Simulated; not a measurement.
Input (B3LYP-D3(BJ)/def2-TZVP):

Input:
```yaml
crystal:
  periodic: [false, false, false]
  atoms:
    - {symbol: Si, position_ang: [0.00537669, 0.00189323, 0.73256600]}
    - {symbol: I, position_ang: [1.13970933, 1.87885456, -0.31871168]}
    - {symbol: I, position_ang: [-1.22886744, -1.81316016, -0.31500947]}
basis:
  gaussian:
    orbitals: def2-TZVP
hamiltonian:
  xc: b3lyp
  dispersion: d3bj
total_charge: 1
magnetization: {spin_polarized: true, initial_magnetization: 1}
relax: {f_tol: 0.002, max_steps: 150}
```

Output:

```
Functional definition: B3LYP
integrals: 0.06 GiB planned
1083 factors; their error is unknown
mean field: 0.80 GiB planned
mean field evaluation 1: about -24076.6821 eV, gradient 1.4e1 eV
mean field evaluation 2: about -24076.5044 eV, gradient 1.7e1 eV
mean field evaluation 4: about -24077.7190 eV, gradient 1.6e0 eV
mean field evaluation 8: about -24077.7345 eV, gradient 6.5e-2 eV
mean field evaluation 16: about -24078.2033 eV, gradient 3.4e-4 eV
mean field -24078.20333200 eV, -884.8576516587 hartree, gradient 4.2e-5 eV, S^2 0.757317; 0 other end points of the search recorded, 0 dependent functions left out
the calculation of the forces begins
reference -24078.20354503 eV, -884.8576594873 hartree; 32, 31 occupied and 105, 106 virtual orbitals, 1083 factors
relax step   1: F+E_penalty+E_count = -24078.46269194 eV  Δ(F+E_penalty+E_count) = +0.000e0 eV  max|allowed force component| = 5.673e-1 eV/Å  Δτ_max = 0.0000 Å  (34 SCF iters, accepted)
these checks for a lower state are left out or cut short: starts, cluster_reference, orbital_swaps, neighbouring_geometries, increment
integrals: 0.06 GiB planned
1083 factors; their error is unknown
mean field: 0.81 GiB planned
mean field -24078.23684283 eV, -884.8588831589 hartree, gradient 2.5e-5 eV, S^2 0.756036; 0 other end points of the search recorded, 0 dependent functions left out
the calculation of the forces begins
reference -24078.23705463 eV, -884.8588909422 hartree; 32, 31 occupied and 105, 106 virtual orbitals, 1083 factors
relax step   2: F+E_penalty+E_count = -24078.51069231 eV  Δ(F+E_penalty+E_count) = -4.800e-2 eV  max|allowed force component| = 2.553e-1 eV/Å  Δτ_max = 0.1409 Å  (37 SCF iters, accepted)
these checks for a lower state are left out or cut short: starts, cluster_reference, orbital_swaps, neighbouring_geometries, increment
integrals: 0.06 GiB planned
1083 factors; their error is unknown
mean field: 0.80 GiB planned
mean field evaluation 32: about -24078.2488 eV, gradient 4.7e-4 eV
mean field -24078.24878784 eV, -884.8593221298 hartree, gradient 1.0e-5 eV, S^2 0.756356; 0 other end points of the search recorded, 0 dependent functions left out
the calculation of the forces begins
reference -24078.24900006 eV, -884.8593299290 hartree; 32, 31 occupied and 105, 106 virtual orbitals, 1083 factors
relax step   3: F+E_penalty+E_count = -24078.51892913 eV  Δ(F+E_penalty+E_count) = -8.237e-3 eV  max|allowed force component| = 2.107e-3 eV/Å  Δτ_max = 0.0356 Å  (38 SCF iters, accepted)
these checks for a lower state are left out or cut short: starts, cluster_reference, orbital_swaps, neighbouring_geometries, increment
integrals: 0.06 GiB planned
1083 factors; their error is unknown
mean field: 0.81 GiB planned
mean field -24078.24871121 eV, -884.8593193137 hartree, gradient 2.5e-5 eV, S^2 0.756355; 0 other end points of the search recorded, 0 dependent functions left out
the calculation of the forces begins
reference -24078.24892343 eV, -884.8593271128 hartree; 32, 31 occupied and 105, 106 virtual orbitals, 1083 factors
relax step   4: F+E_penalty+E_count = -24078.51893250 eV  Δ(F+E_penalty+E_count) = -3.371e-6 eV  max|allowed force component| = 8.564e-4 eV/Å  Δτ_max = 0.0009 Å  (38 SCF iters, accepted)
integrals: 0.06 GiB planned
1083 factors; their error is unknown
mean field: 0.81 GiB planned
mean field evaluation 64: about -24078.2487 eV, gradient 6.7e-4 eV
mean field -24078.24871121 eV, -884.8593193137 hartree, gradient 2.4e-5 eV, S^2 0.756355; 1 other end points of the search recorded, 0 dependent functions left out
the calculation of the forces begins
reference -24078.24892343 eV, -884.8593271128 hartree; 32, 31 occupied and 105, 106 virtual orbitals, 1083 factors
Total energy: -24078.51914472 eV, -884.8692575621 hartree
Atom 0 at     0.007721     0.000413     0.782077 Å, force     0.000042    -0.000023     0.000856 eV/Å
Atom 1 at     1.082770     1.792668    -0.343385 Å, force     0.000095     0.000192    -0.000428 eV/Å
Atom 2 at    -1.174272    -1.725493    -0.339847 Å, force    -0.000137    -0.000169    -0.000429 eV/Å
Dipole moment:     0.013251    -0.008221     0.278470 e Å
```
